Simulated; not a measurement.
Removal energies from the seaborgium ion Sg+, [Rn] 5f14 6d3 7s2, by Delta-SCF beside the eigenvalue of the level emptied. All-electron calculation, scalar-relativistic Kohn-Sham, PBE, spin-polarised, spherical densities, finite nucleus; Fermi nuclear charge, rms radius of each element as measured or else 0.836 A^(1/3) + 0.57 fm. Program: a radial shooting solver on a logarithmic mesh with Libxc functionals. Open shells are filled with parallel spins first.

removed from	final configuration	Delta-SCF (eV)	-eigenvalue (eV)
7s	[Rn] 5f14 6d3 7s1	16.686	13.272
6d	[Rn] 5f14 6d2 7s2	17.174	12.561
5f	[Rn] 5f13 6d3 7s2	46.821	38.629
6p	[Hg] 5f14 6p5 6d3 7s2	54.455	48.584

Cost: 5 timed runs behind this took 0.33 to 0.35 s of wall time each (median 0.33 s), on one thread (processor not recorded).
